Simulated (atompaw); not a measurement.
# neptunium (Np): PAW (atompaw) pseudisation with LDA (PW92), scalar-relativistic reference atom.

| Property | Result |
| --- | --- |
| Element | neptunium (Np) |
| Generator | atompaw 4.2.0.5 |
| Type | PAW |
| Functional | LDA (PW92) |
| Relativity | scalar-relativistic |
| Frozen core | [Xe] 4f14 5d10 6s2 |
| Valence charge | 13 |
| Reference configuration | 5f4 6p6 6d1 7s1.75 7p0 (charge +0.25) |
| Partial waves | 7s (bound): rc 2.85 bohr; 7s channel at -0.05 Ry: rc 2.85 bohr; 6p (bound): rc 2.30 bohr; 7p (bound, empty): rc 3.00 bohr; 6d (bound): rc 3.00 bohr; 6d channel at 0.6 Ry: rc 3.00 bohr; 5f (bound): rc 1.85 bohr; 5f channel at 0.2 Ry: rc 1.85 bohr |
| Local potential | troulliermartins scheme with l = 4 at -0.5 Ry, radius 2.65 bohr |
| Core correction | smooth core density matched at 2.65 bohr |
| Augmentation charge | sinc compensation charge, radius 2.85 bohr; PAW radius 3.00 bohr; waves and projectors: custom polynom2 7 10 vanderbiltortho |

- Cutoffs needed: 90 Ry and 230 Ry (the cutoffs (Ry, on a coarse ladder) from which the occupation-weighted sum of valence levels, in a spherical-Bessel basis at the reference potential, stays within 10 and 1 mRy of its value at 400 Ry)
- Ghost test: ghost state, extra bound levels that the all-electron valence spectrum of the same l lacks: s at -58.6 eV; a true bound ghost makes a file unfit for plane-wave use (spherical-Bessel basis up to 400 Ry, 20 bohr box)
- Lowest eigenvalue of the overlap operator: 0.41 (s channel)
- Overlap eigenvalues printed by atompaw (projector basis): 0.0281, 0.503, 0.645, 2.06, 1.07e+03, 3.21e+03, 7.01e+03, 3.14e+06
- Share of each valence orbital outside the PAW sphere: 7s 74 %, 6p 4 %, 7p 94 %, 6d 45 %, 5f 3 %

The atompaw run behind this took 11 s of wall time on one thread (processor not recorded).
